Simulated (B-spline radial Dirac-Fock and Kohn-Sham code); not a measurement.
Dipole and non-dipole photoemission parameters of Bk 7s

System: neutral berkelium, [Rn] 5f9 7s2; threshold 5.42 eV (orbital energy of the model). These are calculated numbers from an atomic code on a B-spline grid; the model is Dirac-Hartree-Slater photoionisation with a Latter tail; cross sections with all multipoles, angular parameters from the dipole term and its interference with E2.

Input of the calculation (task.json; shells as n, l, electrons):

```json
{"items": [{
  "Z": 97,
  "q": 0,
  "cfg": [[1, 0, 2], [2, 0, 2], [2, 1, 6], [3, 0, 2], [3, 1, 6], [3, 2, 10], [4, 0, 2], [4, 1, 6], [4, 2, 10], [4, 3, 14], [5, 0, 2], [5, 1, 6], [5, 2, 10], [5, 3, 9], [6, 0, 2], [6, 1, 6], [7, 0, 2]],
  "A": 247,
  "rrms": 5.8153,
  "do": "xps",
  "hv": [55.1, 60, 66.8, 101.0, 147.0, 150, 200, 257.0, 285.0, 341.0, 498.0, 623.0, 684.0, 725.0, 1000, 1210.0, 1253.6, 1260.0, 1486.9, 2000, 2110.0, 2400.0, 3010.0, 3180.0, 4390.0, 7640.0, 7680.0, 9670.0, 15000],
  "edges": {"K": 131556.0, "L1": 25256.0, "L2": 24371.0, "L3": 19435.0, "M1": 6545.0, "M2": 6138.0, "M3": 4976.0, "M4": 4353.0, "M5": 4127.0, "N1": 1748.0, "N2": 1558.0, "N3": 1249.0, "N4": 955.0, "N5": 898.0, "N6": 511.0, "N7": 495.0, "O1": 399.0, "O2": 326.0, "O3": 237.0, "O4": 130.0, "O5": 117.0}
}]}
```

Launch: `python xray2_run.py task.json out`

For linearly polarised light dσ/dΩ = σ/(4π) [1 + β P₂(cos θ) + (δ + γ cos²θ) sin θ cos φ], with θ from the polarisation vector and φ the angle between the beam and the projection of the electron momentum on the plane normal to the polarisation.

```
hν (eV)   σ (kb)       β       γ
   55.1     21.6  -0.839  -0.012
     60     18.4  -0.827  -0.029
   66.8     15.2  -0.786  -0.047
    101     7.83  -0.429  -0.066
    147     4.67   0.014  -0.014
    150     4.54   0.038  -0.009
    200     3.12   0.362   0.069
    257     2.26   0.608   0.150
    285     1.98   0.699   0.186
    341     1.57   0.843   0.251
    498    0.953   1.094   0.392
    623    0.702   1.211   0.469
    684    0.617   1.254   0.500
    725    0.569   1.280   0.518
   1000    0.358   1.401   0.603
   1210    0.270   1.460   0.636
 1253.6    0.256   1.470   0.641
   1260    0.254   1.472   0.642
 1486.9    0.198   1.516   0.658
   2000        ?       ?       ?
   2110    0.115   1.594   0.654
   2400   0.0934   1.617   0.637
   3010   0.0644   1.654   0.582
   3180   0.0588   1.662   0.565
   4390   0.0344   1.704   0.434
   7640   0.0132   1.761   0.122
   7680   0.0131   1.762   0.119
   9670  0.00862   1.780  -0.015
  15000  0.00380   1.806  -0.195
```

Q: Give the values at 2000 eV.

A: σ = 0.125 kb, β = 1.583, γ = 0.658.
